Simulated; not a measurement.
Results of a calculation; reference values are marked as such.
All-electron atom: the lutetium ion Lu2+ in [Xe] 4f14 6s1 (the NIST ground configuration). Code: a radial shooting solver on a logarithmic mesh with Libxc functionals. Model: scalar-relativistic Kohn-Sham, revPBE, spin-polarised, spherical densities, point nucleus; open shells are filled with parallel spins first (spin-orbit coupling, left out, can overturn this in heavy ions).

Local quantities along the radius. ELF = 1/(1 + alpha^2) is the electron localisation function; alpha = (tau - tau_W)/tau_unif compares the Pauli kinetic energy density with that of the uniform gas (summed over spins); -r V(r) is the screened charge that the Kohn-Sham potential of spin up presents (atomic units); s = |grad rho|/(2 (3 pi^2)^(1/3) rho^(4/3)) is the reduced gradient; r v_xc is r times the local exchange-correlation potential of spin up (hartree bohr). tau is taken from the large components.

r (bohr),ELF,alpha,-r V(r),s,r v_xc
0.0008201,0.999,0.02291,70.71,0.9775,-0.1236
0.001111,0.999,0.02380,70.58,0.8304,-0.1363
0.001506,0.999,0.02550,70.40,0.7241,-0.1564
0.002025,0.999,0.02832,70.17,0.6516,-0.1836
0.002745,0.999,0.03313,69.86,0.6033,-0.2199
0.00372,0.998,0.04126,69.43,0.5779,-0.2647
0.005041,0.997,0.05568,68.86,0.5736,-0.3174
0.006832,0.993,0.08322,68.12,0.5905,-0.3753
0.009186,0.981,0.1391,67.17,0.6281,-0.4317
0.01245,0.931,0.2717,65.91,0.6840,-0.4815
0.01687,0.739,0.5940,64.29,0.7261,-0.5145
0.02287,0.416,1.186,62.25,0.6512,-0.5315
0.03099,0.345,1.378,59.72,0.4072,-0.5798
0.04167,0.568,0.8718,56.76,0.2800,-0.7215
0.05647,0.741,0.5909,53.09,0.3569,-0.8604
0.07653,0.611,0.7972,48.75,0.4800,-0.9046
0.1037,0.345,1.377,43.76,0.3771,-0.8946
0.1406,0.550,0.9044,38.35,0.2132,-1.087
0.189,0.729,0.6104,32.72,0.3765,-1.232
0.2561,0.391,1.248,26.73,0.5450,-1.105
0.3471,0.365,1.318,20.85,0.1786,-1.172
0.4704,0.707,0.6433,15.34,0.2803,-1.430
0.6376,0.574,0.8620,10.71,0.5197,-1.352
0.8641,0.348,1.368,7.376,0.5587,-1.165
1.162,0.502,0.9965,5.284,0.5580,-1.151
1.574,0.527,0.9482,3.916,0.8993,-1.014
2.134,0.206,1.960,3.113,1.439,-0.7600
2.892,0.271,1.641,2.801,1.521,-0.6813
3.919,0.857,0.4077,2.530,2.433,-0.5036
5.269,0.979,0.1451,2.453,5.819,-0.4505
7.141,0.987,0.1150,2.288,21.26,-0.2879

On this mesh the ELF has minima near r = 0.027, 0.10, 0.30, 0.86, 2.5 bohr, which separate the shells, and maxima near 0.056 (0.74), 0.19 (0.73), 0.47 (0.71), 1.4 (0.57), 6.1 (0.99).

Time and hardware: the run behind this took 0.3 s of wall time on one thread of Arm Neoverse V2. The host was shared with other jobs.
